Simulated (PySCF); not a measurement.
## Frontier orbitals and the lowest excitations

Compound: C6H13PS.
Z-matrix (Å and degrees, PBE0-D3(BJ)/def2-SVP geometry), rows numbered from 1:
```
C 
C   1  1.5209
C   2  1.5308  1  113.59
C   3  1.5257  2  114.36  1   177.25
C   4  1.5261  3  113.44  2    63.03
C   5  1.5263  4  113.05  3   -61.44
P   6  1.8286  5  112.95  4    56.35
S   7  1.9461  2  116.49  1   -57.64
H   1  1.1023  2  111.08  3    57.64
H   1  1.1012  2  110.49  3   -61.82
H   1  1.0993  2  110.79  3   177.74
H   2  1.1059  1  109.04  3   122.01
H   3  1.1034  2  108.07  1    54.73
H   3  1.1059  2  109.09  1   -59.68
H   4  1.1015  3  109.23  2  -174.80
H   4  1.1047  3  109.21  2   -59.12
H   5  1.1021  4  109.96  3   176.54
H   5  1.1045  4  109.25  3    60.72
H   6  1.1010  5  112.67  4   177.94
H   6  1.1030  5  111.77  4   -61.99
H   7  1.4301  2  101.32  1    69.25
```

Computed, not measured: TDDFT PBE0/def2-SVPD, vertical, gas phase, core orbitals frozen in the response (PySCF).

Frontier orbitals with the atoms that hold most of them (Löwdin shares over 4%, at most four atoms; ? is withheld):

```
orbital  ε (eV)                             atoms
 HOMO-3   -9.24    S8 16%, P7 11%, C3 11%, C5 10%
 HOMO-2   -9.04    S8 16%, P7 15%, C2 14%, C3 10%
 HOMO-1   -6.42                                 ?
   HOMO   -6.38                                 ?
   LUMO       ?     S8 13%, C5 10%, H21 8%, C3 8%
 LUMO+1    0.58  H21 15%, S8 12%, H16 10%, P7 10%
 LUMO+2    0.74      C1 13%, P7 8%, H21 8%, S8 7%
```

Q: Give the leading atoms of the HOMO.

A: S8 (bonded to P) 72%; P7 (bonded to 2 C, S and H) 14%; C6 (bonded to C, P and 2 H) 4%.

Q: Give the leading atoms of the HOMO-1.

A: S8 (bonded to P) 74%; P7 (bonded to 2 C, S and H) 17%; H21 (bonded to P) 4%.

Q: What is the LUMO energy, and the HOMO–LUMO gap?

A: ε(LUMO) = 0.28 eV; the gap is 6.66 eV (0.2446 hartree).

Q: How does S1 compare with the orbital gap of 6.66 eV?

A: S1 is at 5.54 eV (f = 0.0034), 1.11 eV below the gap, made of HOMO→LUMO (79%), HOMO→LUMO+4 (10%). 

Q: Give energy, strength and leading configuration of S1 and S2, and follow the Löwdin shares of the leading atoms from the occupied to the empty orbital.

A: 
- S1 (5.54 eV, f 0.0034), HOMO→LUMO (79%): S8 72% → 13%, P7 14% → at most 8%, C5 at most 4% → 10%
- S2 (5.66 eV, f 0.014), HOMO-1→LUMO (83%): S8 74% → 13%, P7 17% → at most 8%, C5 at most 4% → 10%

Löwdin shares depend on the basis, the more so with diffuse functions.

One conformer stands for the species.

Timing: the TDDFT PBE0/def2-SVPD run behind this (21 atoms in its input) took 3.6 min of wall time on one thread of Arm Neoverse V2, with a peak memory of 1.2 GiB. The host was shared with other jobs, which can slow a run.
